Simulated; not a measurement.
Db II, 104 electrons, occupied as [Rn] 5f14 6d2.5 7s1 7p0.5 (fractional occupations, a model configuration).

All-electron calculation, Dirac Kohn-Sham, PBE, spin-unpolarised, spherical densities, finite nucleus; open shells are shared between the two j in proportion to 2j + 1; Fermi nuclear charge, rms radius 5.96 fm (estimated from 0.836 A^(1/3) + 0.57 fm). Program: a radial shooting solver on a logarithmic mesh with Libxc functionals.

Energy parts (eV):
total: -1080802.89
kinetic: 1445522.10
electron-nucleus: -2902563.62
Hartree: 393025.60
exchange-correlation: -16786.97

Orbitals (lengths in bohr, moments of r in powers of bohr; <r^-3> diverges for s and p1/2):
1s1/2: occ. 2; eigenvalue (eV) -161084.0; <r^2> 0.0001759
2s1/2: occ. 2; eigenvalue (eV) -31744.46; <r^2> 0.002528
2p1/2: occ. 2; eigenvalue (eV) -30823.97; <r^2> 0.001673
2p3/2: occ. 4; eigenvalue (eV) -23252.50; <r^-3> 57770; <r^2> 0.002825
3s1/2: occ. 2; eigenvalue (eV) -8346.231; <r^2> 0.01652
3p1/2: occ. 2; eigenvalue (eV) -7907.676; <r^2> 0.01457
3p3/2: occ. 4; eigenvalue (eV) -6104.318; <r^-3> 15220; <r^2> 0.02056
3d3/2: occ. 4; eigenvalue (eV) -5416.735; <r^-3> 2743; <r^2> 0.01516
3d5/2: occ. 6; eigenvalue (eV) -5084.821; <r^-3> 1929; <r^2> 0.01671
4s1/2: occ. 2; eigenvalue (eV) -2294.090; <r^2> 0.07477
4p1/2: occ. 2; eigenvalue (eV) -2085.088; <r^2> 0.07317
4p3/2: occ. 4; eigenvalue (eV) -1584.977; <r^-3> 4316; <r^2> 0.09801
4d3/2: occ. 4; eigenvalue (eV) -1257.345; <r^-3> 751.3; <r^2> 0.09431
4d5/2: occ. 6; eigenvalue (eV) -1171.439; <r^-3> 511.0; <r^2> 0.1016
4f5/2: occ. 6; eigenvalue (eV) -739.9685; <r^-3> 135.6; <r^2> 0.08959
4f7/2: occ. 8; eigenvalue (eV) -715.4367; <r^-3> 124.3; <r^2> 0.09290
5s1/2: occ. 2; eigenvalue (eV) -555.9583; <r^2> 0.2983
5p1/2: occ. 2; eigenvalue (eV) -466.5184; <r^2> 0.3140
5p3/2: occ. 4; eigenvalue (eV) -331.4021; <r^-3> 1157; <r^2> 0.4205
5d3/2: occ. 4; eigenvalue (eV) -200.8376; <r^-3> 176.4; <r^2> 0.4943
5d5/2: occ. 6; eigenvalue (eV) -181.1494; <r^-3> 117.2; <r^2> 0.5360
5f5/2: occ. 6; eigenvalue (eV) -33.8299; <r^-3> 19.31; <r^2> 0.9403
5f7/2: occ. 8; eigenvalue (eV) -30.4957; <r^-3> 17.18; <r^2> 1.000
6s1/2: occ. 2; eigenvalue (eV) -92.0231; <r^2> 1.385
6p1/2: occ. 2; eigenvalue (eV) -63.5934; <r^2> 1.671
6p3/2: occ. 4; eigenvalue (eV) -40.8796; <r^-3> 178.5; <r^2> 2.480
6d3/2: occ. 1; eigenvalue (eV) -11.7269; <r^-3> 12.69; <r^2> 5.677
6d5/2: occ. 1.5; eigenvalue (eV) -10.3860; <r^-3> 7.693; <r^2> 6.563
7s1/2: occ. 1; eigenvalue (eV) -13.6177; <r^2> 9.505
7p1/2: occ. 0.166667; eigenvalue (eV) -8.5229; <r^2> 14.40
7p3/2: occ. 0.333333; eigenvalue (eV) -6.4880; <r^-3> 16.53; <r^2> 21.11

The highest occupied level is 7p3/2 at -6.488 eV. The density falls to 0.001 e/bohr^3 at r = 4.64 bohr.

Time and hardware: the calculation behind this took 0.22 s on one thread (processor not recorded).
